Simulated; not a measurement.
A set of 12 reactions (group exchange), with CCSD(T)/CBS values in kJ/mol:

| reaction | ΔE |
| --- | --- |
| `[CH3][AlH][O][SiH3]` + `[SiH3]C1[SiH2]S1` → `[SiH3]C1([SiH3])[SiH2]S1` + `[CH3][AlH][OH]` | 86.7 |
| `CO[SiH2]N` + `[OH][SbH2]` → `N[SiH2][SbH][OH]` + CH₃OH | 83.0 |
| `FCOC[SiH3]` + `C[CH]1[NH][AlH]1` → `[SiH3][CH]1[NH][AlH]1` + `CCOCF` | -35.9 |
| `BC(C)[SeH]` + `C=C(C)CO` → `C=C([SeH])CO` + `BC(C)C` | 15.9 |
| `CN([SiH2]F)[SiH2]Cl` + `CF` → `FC[SiH2]F` + `CN[SiH2]Cl` | 95.7 |
| `[Cl][Al]([Cl])[Br]` + `[BH2][AlH2]` → `[AlH2][BH][Al]([Cl])[Br]` + HCl | 147.9 |
| `CCCBO` + `C[C](=O)[GaH2]` → `O[BH][GaH2]` + `CCCC(C)=O` | 22.4 |
| `N[SiH2][Si](N)(F)F` + `[AlH2][SeH]` → `N[SiH2][AlH][SeH]` + `N[SiH](F)F` | -11.6 |
| `C[SiH2]C(F)S` + `CC(N)CN` → `CCC(N)CN` + `FC([SiH3])S` | 48.3 |
| `CB(C)OC=O` + `C=S` → `CBC` + `O=COC=S` | 159.7 |
| `ClC[SiH2][GaH2]` + `C#C` → `C#C[SiH2][GaH2]` + `CCl` | -33.5 |
| `C=C(C)CCC` + `[CH3][GaH][CH3]` → `C[CH2][GaH][CH3]` + `C=C(C)CC` | 13.6 |

Program: an electronic-structure code. Geometries: PBE0-D4/def2-TZVP. ΔE: electronic, gas phase. CCSD(T)/CBS adds triple-zeta CCSD(T) − MP2 to the extrapolated MP2 energy (def2 sets, frozen cores). This one scheme is used for every species. Functionals use def2-TZVPP. B3LYP here is the variant with VWN-RPA as its local correlation; programs differ in this. def2 core potentials past Kr. For Br, Ga, Sb, Se outer-core shells are correlated without core-valence functions, which leaves a few kJ/mol of doubt a bond. Scalar relativity is left out up to krypton. Each species was taken in one conformer, which may not be the lowest. Close contacts that the SMILES don't draw, and that count in the energies: Ga···Cl 2.76 Å in `ClC[SiH2][GaH2]`.

(1) Give the mean, mean absolute and largest difference (level minus CCSD(T)/CBS, kJ/mol) for: r2SCAN-D4, ωB97X-V, B2PLYP, PBE, B3LYP, HF/def2-TZVPP, MP2/def2-TZVPP, CCSD/def2-TZVPP, CCSD(T)/def2-TZVPP, MP2/def2-QZVPP, SCS-MP2/def2-QZVPP, HF/CBS(def2), MP2/CBS(def2), CCSD/CBS(def2). (An estimate is asked.)

The largest T1 diagnostic in the set is 0.018, for `O=COC=S` (customary mark 0.02).

CCSD(T)/CBS is a level of theory with its own doubt, and the functionals carry their triple-zeta basis error, so these figures describe this set and don't rank the functionals.

Answers

(1) Computed: 
```csv
level,mean,mean absolute,largest
r2SCAN-D4,-0.9,4.1,-16.5
ωB97X-V,-0.4,3.7,-9.9
B2PLYP,0.4,4.6,11.4
PBE,-6.3,8.3,-25.4
B3LYP,-1.0,6.5,17.7
HF/def2-TZVPP,3.3,11.8,38.0
MP2/def2-TZVPP,0.9,3.1,7.0
CCSD/def2-TZVPP,0.7,2.9,9.8
CCSD(T)/def2-TZVPP,0.2,1.9,7.4
MP2/def2-QZVPP,0.9,2.9,9.2
SCS-MP2/def2-QZVPP,1.2,3.3,9.6
HF/CBS(def2),3.7,12.2,40.0
MP2/CBS(def2),0.7,2.7,10.5
CCSD/CBS(def2),0.5,2.1,6.2
```

Wall times of runs on species here (2 to 18 atoms): PBE0-D4/def2-TZVPP single point (48 runs), 0.2 to 7.5 s each on 2 to 4 threads, plus one NVIDIA H100 GPU for 5 of the runs; wB97X-V/def2-TZVPP single point (48 runs), 0.6 to 20 s each on 2 to 4 threads, plus one NVIDIA H100 GPU for 5 of the runs; PBE0-D4/def2-TZVP relaxation (48 runs), 0.65 s to 3 min each on 2 to 4 threads, plus one NVIDIA H100 GPU for 6 of the runs; PBE0-D4/def2-TZVP vibrational analysis (35 runs), 1.5 s to 5.3 min each on 2 to 4 threads. They ran on various AMD EPYC, Arm Neoverse and Intel Xeon processors (where recorded). Some hosts and some GPUs were shared, and the program was a development build.
